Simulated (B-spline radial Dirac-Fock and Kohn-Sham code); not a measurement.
# Kohn-Sham estimates against Dirac-Fock for the levels of Db²⁺

System: the Db²⁺ ion, [Rn] 5f14 6d2 7s1 (predicted ground configuration).

The density-functional columns are spherical, spin-unpolarised Dirac-Kohn-Sham results without Breit or QED terms: −ε is minus the orbital energy of the initial state and ΔSCF the difference of two total energies. The reference in the last column comes from Dirac-Fock energy differences between relaxed states, corrected for Breit and QED terms. All numbers are from a radial B-spline solver, in eV; a selection of levels is shown. For the 1s level of heavy atoms much of the gap between ΔSCF and the reference is the Breit and QED part, -1185.9 eV here; for other levels the error of the functional can be larger.

```
level    PBE −ε  PBE ΔSCF    LDA −ε  LDA ΔSCF  Dirac-Fock
    K  161092.7  162072.2  160978.9  161953.9    160749.6
   L1   31753.1   31943.7   31732.6   31923.6     31910.0
   L2   30832.6   31090.3   30821.4   31079.2     30891.5
   L3   23261.1   23439.1   23258.0   23436.2     23415.8
   M1    8354.9    8411.2    8349.3    8405.9      8481.1
   M2    7916.3    7978.7    7913.6    7976.1      8012.3
   M3    6112.9    6162.4    6112.3    6162.0      6218.8
   M4    5425.4    5486.3    5425.6    5486.5      5505.4
   M5    5093.4    5150.5    5093.8    5150.8      5178.5
   N1    2302.7    2326.5    2300.4    2324.3      2380.6
   N2    2093.7    2117.9    2092.6    2116.9      2159.4
   N3    1593.6    1614.3    1592.9    1613.7      1658.1
   N4    1266.0    1287.3    1265.9    1287.3      1314.8
   N5    1180.1    1200.5    1180.1    1200.6      1228.6
   N6     748.6     770.8     749.1     771.4       775.6
   N7     724.0     745.9     724.6     746.4       751.7
   O1     564.6     576.6     564.9     577.0       598.3
   O2     475.1     487.0     475.8     487.6       502.8
   O3     340.0     350.7     339.8     350.6       369.9
   O4     209.4     219.7     209.5     219.8       229.5
   O5     189.8     199.8     189.7     199.7       209.8
   O6     42.43     51.12     42.64     51.34       48.76
   O7     39.09     47.65     39.29     47.86       45.52
   P2     72.16     79.44     72.61     79.92       79.61
   P3     49.32     55.77     49.65     56.13       55.58
 P4,5     18.65     23.56     19.02     23.96       22.46
   Q1     20.63     24.47     20.99     24.86       22.94
```

Task: Order the estimates of the K (1s) level by their distance from the Dirac-Fock value, nearest first.
A. PBE ΔSCF
B. PBE −ε
C. LDA ΔSCF
D. LDA −ε

Result: D (229.3 eV), B (343.1 eV), C (1204.3 eV), A (1322.7 eV).

An eigenvalue near the reference for a deep level is a cancellation of errors: it lacks relaxation, carries self-interaction and omits Breit and QED terms.

Values without a named source are computed, but for edge energies of neutral atoms, which are taken from tables.

Run time: one of the runs behind this took 15 s (wall time) on one thread of Arm Neoverse V2. The host was shared with other jobs, which can slow a run.
